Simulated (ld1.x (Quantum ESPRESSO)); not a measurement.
**Cutoff test, dysprosium, TM**

Dy, norm-conserving Troullier–Martins (Kleinman–Bylander form), made with ld1.x (Quantum ESPRESSO) 7.5 (BP86, scalar-relativistic). Core [Kr] 4d10, reference 4f10 5s2 5p6 5d0 6s2 6p0. Waves: 5s (bound): rc 1.40 bohr; 5p (bound): rc 2.15 bohr; 5d (bound, empty): rc 2.40 bohr; 4f (bound): rc 1.35 bohr. Local part: all-electron potential smoothed inside 1.15 bohr (lloc = -2). Core correction: a·sin(br)/r model core, default radius (core density twice the valence density).

Occupied shells without a wave of their own: 6s. They enter only through the test configuration that unscreens the potential, and ld1.x also counts them in the model core charge.

The pseudo-atom Hamiltonian at the reference potential is diagonalised in spherical Bessel functions j_l(qr) that vanish at 20 bohr, with q² up to the cutoff. All-electron valence levels (Ry): 5s -3.6035, 6s -0.2858, 5p -1.8704, 6p -0.0909, 5d -0.0957, 4f -0.2369.

Problem. How do the lowest levels (Ry) of each channel move with the cutoff, and are there ghosts?

Solution.

| cutoff (Ry) | s #1 | s #2 | p #1 | p #2 | p #3 | d #1 | f #1 | Σ f·Δε (mRy) |
| --- | --- | --- | --- | --- | --- | --- | --- | --- |
| 8 | -3.2486 | -0.2899 | -1.7639 | -0.0829 | 0.0446 | -0.0606 | 0.0906 | 4664.2 |
| 15 | -3.3860 | -0.2916 | -1.8680 | -0.0925 | 0.0418 | -0.0921 | 0.0906 | 3760.9 |
| 25 | -3.5531 | -0.2954 | -1.8695 | -0.0927 | 0.0417 | -0.0956 | 0.0906 | 3410.2 |
| 35 | -3.5794 | -0.2960 | -1.8703 | -0.0928 | 0.0416 | -0.0957 | 0.0906 | 3351.7 |
| 50 | -3.5879 | -0.3038 | -1.8704 | -0.0928 | 0.0416 | -0.0957 | 0.0906 | 3318.8 |
| 70 | -3.6012 | -0.3092 | -1.8704 | -0.0929 | 0.0416 | -0.0957 | 0.0906 | 3281.0 |
| 100 | -3.6024 | -0.3096 | -1.8704 | -0.0929 | 0.0416 | -0.0957 | 0.0906 | 3277.8 |
| 140 | -3.6035 | -0.3100 | -1.8704 | -0.0929 | 0.0416 | -0.0957 | -0.0722 | 1646.9 |
| 180 | -3.6035 | -0.3100 | -1.8704 | -0.0929 | 0.0416 | -0.0957 | -0.2233 | 136.6 |
| 260 | -3.6035 | -0.3100 | -1.8704 | -0.0929 | 0.0416 | -0.0957 | -0.2365 | 4.4 |
| 400 | -3.6035 | -0.3100 | -1.8704 | -0.0929 | 0.0416 | -0.0957 | -0.2369 | 0.0 |

Result: no extra level below or beside the all-electron valence levels (s, p, d, f tested); 10 mRy is reached at 230 Ry and 1 mRy at over 300 Ry.

The potential misses its own reference levels by up to 0.3 eV. ld1.x takes every shell without a wave as core, so the model core holds the 6s electrons as well and exchange and correlation see them twice. This cancels in the reference configuration, but the file is broken for other ones, and its errors say nothing about a proper core correction. 1 of 7 tests not solved or not reliable.

Cost: the run behind this took 3.4 s on one thread (processor not recorded).
